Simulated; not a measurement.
Reactions of C₂H₉NSi₂, SMILES `CC([SiH3])=N[SiH3]`.

Calculated with an electronic-structure code (gas phase, PBE0-D4/def2-TZVP geometries, no zero-point term in ΔE). CCSD(T)/CBS adds triple-zeta CCSD(T) − MP2 to the extrapolated MP2 energy (def2 sets, frozen cores). This one scheme is used for every species. Double bonds are as drawn, so ΔE can hold a change between cis and trans. For Ge outer-core shells are correlated without core-valence functions, which leaves a few kJ/mol of doubt a bond. Scalar relativity is left out up to krypton. One conformer a species, not always the lowest.

Question: Order these by ΔE at CCSD(T)/CBS, lowest first. (An estimate is asked.)
A. `C/C([SiH3])=N\[SiH3]` + H₂ → `C/C=N\[SiH3]` + SiH₄
B. `C/C([SiH3])=N\[SiH3]` + `CNB(F)F` → `FB(F)N[SiH3]` + `CC(C)=N[SiH3]`
C. `C/C([SiH3])=N\[SiH3]` + `C=C(F)SC` → `C=C(F)S[SiH3]` + `C/N=C(\C)[SiH3]`
D. `C/C([SiH3])=N\[SiH3]` + `N=[CH][AlH2]` → `N=[C]([AlH2])[SiH3]` + `CC(=N)[SiH3]`
E. `C/C([SiH3])=N\[SiH3]` + `CB(O)F` → `CB(F)O[SiH3]` + `C/C=N\[SiH3]`
F. `C/C([SiH3])=N\[SiH3]` + `[OH][GeH2][O][SiH3]` → `[SiH3][O][GeH2][O][SiH3]` + `CC(=N)[SiH3]`

Answer: B (-1.20 eV), E (-1.05 eV), F (-0.79 eV), A (-0.38 eV), C (-0.03 eV), D (+0.35 eV).

Largest T1 diagnostic: 0.013, for `C/C([SiH3])=N\[SiH3]`.

Wall-clock times of runs on species here (2 to 14 atoms): PBE0-D4/def2-TZVP relaxation (17 runs), 0.15 to 97 s each; PBE0-D4/def2-TZVP vibrational analysis (12 runs), 0.15 s to 3.3 min each. They ran on 2 to 8 threads of various AMD EPYC, Arm Neoverse and Intel Xeon processors (where recorded). Some hosts were shared, so the times are rough. The program was a development build.
